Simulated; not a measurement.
Species: Md3+. Configuration: [Xe] 4f14 5d10 5f12 6s1.5 6p6 6f0.5 (fractional occupations, a model configuration).

Calculated with a radial shooting solver on a logarithmic mesh with Libxc functionals: Dirac Kohn-Sham, PBE, spin-unpolarised, spherical densities, finite nucleus; open shells fill j = l - 1/2 first; Fermi nuclear charge, rms radius 5.89 fm (estimated from 0.836 A^(1/3) + 0.57 fm).

Energy parts (hartree):
| part | energy |
|---|---|
| total | -35807.9518 |
| kinetic | 46419.0569 |
| electron-nucleus | -94711.6557 |
| Hartree | 13055.4027 |
| exchange-correlation | -570.7557 |

Orbitals (lengths in bohr, moments of r in powers of bohr; <r^-3> diverges for s and p1/2):
orbital  occ.  eigenvalue (hartree)       <r^4>  <r^-3>  small-component weight
1s1/2       2             -5358.051   1.174e-07       -                1.59e-01
2s1/2       2             -1039.119  0.00001510       -                3.82e-02
2p1/2       2             -1007.033   8.324e-06       -                3.85e-02
2p3/2       4             -780.7196  0.00001881   49880                3.11e-02
3s1/2       2             -270.7534   0.0005366       -                1.33e-02
3p1/2       2             -255.6766   0.0004450       -                1.33e-02
3p3/2       4             -202.2728   0.0008031   12900                1.11e-02
3d3/2       4             -178.5422   0.0004956    2318                1.10e-02
3d5/2       6             -168.3622   0.0005824    1678                1.05e-02
4s1/2       2             -73.45278     0.01041       -                5.00e-03
4p1/2       2             -66.38013     0.01031       -                4.91e-03
4p3/2       4             -51.81827     0.01736    3585                4.07e-03
4d3/2       4             -40.66038     0.01725   616.8                3.85e-03
4d5/2       6             -38.09004     0.01976   433.0                3.66e-03
4f5/2       6             -23.38663     0.01815   112.9                3.31e-03
4f7/2       8             -22.66836     0.01935   104.2                3.23e-03
5s1/2       2             -17.90283      0.1679       -                1.75e-03
5p1/2       2             -14.95450      0.1925       -                1.65e-03
5p3/2       4             -11.15102      0.3285   929.9                1.33e-03
5d3/2       4              -6.83325      0.4987   137.9                1.10e-03
5d5/2       6              -6.27139      0.5821   94.80                1.03e-03
6s1/2     1.5              -3.50948       3.858       -                4.35e-04
6p1/2       2              -2.60586       5.874       -                3.56e-04
6p3/2       4              -1.97792       11.48   144.4                2.53e-04
5f5/2       6              -1.51737       2.921   13.99                5.86e-04
5f7/2       6              -1.43272       3.332   12.52                5.57e-04
6f5/2     0.5              -0.39357       874.6  0.3865                2.68e-05
6f7/2       0              -0.39119       903.8  0.3777                2.71e-05

The highest occupied level is 6f5/2 at -10.710 eV. The electron density at the nucleus is 1.328e+07 e/bohr^3. Summed over all electrons, <r^2> = 57.98 bohr^2, which gives a Langevin (diamagnetic) susceptibility term of -45.9 x 10^-6 cm^3/mol.

Run on one thread of a shared host, so times are rough (Arm Neoverse N1): 0.3 s of CPU time, 0.3 s wall, 16 iterations on 2259 mesh points.
